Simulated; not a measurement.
All-electron atom: Hs15+ in [Rn] 5f7. Method: non-relativistic Kohn-Sham, PBE, spin-polarised, spherical densities, point nucleus; open shells are filled with parallel spins first (spin-orbit coupling, left out, can overturn this in heavy ions); relativity is left out, which matters for an element this heavy; computed with a radial shooting solver on a logarithmic mesh with Libxc functionals.

Normalised radial functions P(r) = r R(r), r in bohr:

```
   r/bohr * 5d down, o 6p down (the largest magnitude, 1.5, reaches the edge; | marks zero, & curves that meet)
 0.001452                             &
 0.001921                             &
 0.002541                             &
 0.003389                             &
 0.004485                             *o
 0.005981                             *o
 0.007914                             *o
  0.01047                             * o
  0.01397                             |* o
  0.01848                             |*  o
  0.02465                             |  * o
  0.03261                             |    &
  0.04315                             |  o    *
  0.05755                            o|          *
  0.07614                        o    |           *
   0.1016                       o     |       *
   0.1344                          o *|
   0.1778                 *           |    o
   0.2371             *               |        o
   0.3138                         *   | o
   0.4185                   o         |               *
   0.5537                   o         |                          *
   0.7326                             |    o                 *
   0.9771                             |          *       o
    1.293                             |  *               o
    1.724                             *        o
    2.282                             * o
    3.019                             &
```

5d down: eigenvalue -524.64 eV, 2 radial nodes at r = 0.130, 0.336 bohr, <r> = 0.619 bohr, 90 % of the charge inside 0.884 bohr. 6p down: eigenvalue -284.53 eV, 4 radial nodes at r = 0.0550, 0.149, 0.326, 0.683 bohr, <r> = 1.14 bohr, 90 % of the charge inside 1.58 bohr.

Cost: the calculation behind this took 0.23 s (wall time) on one thread (processor not recorded).
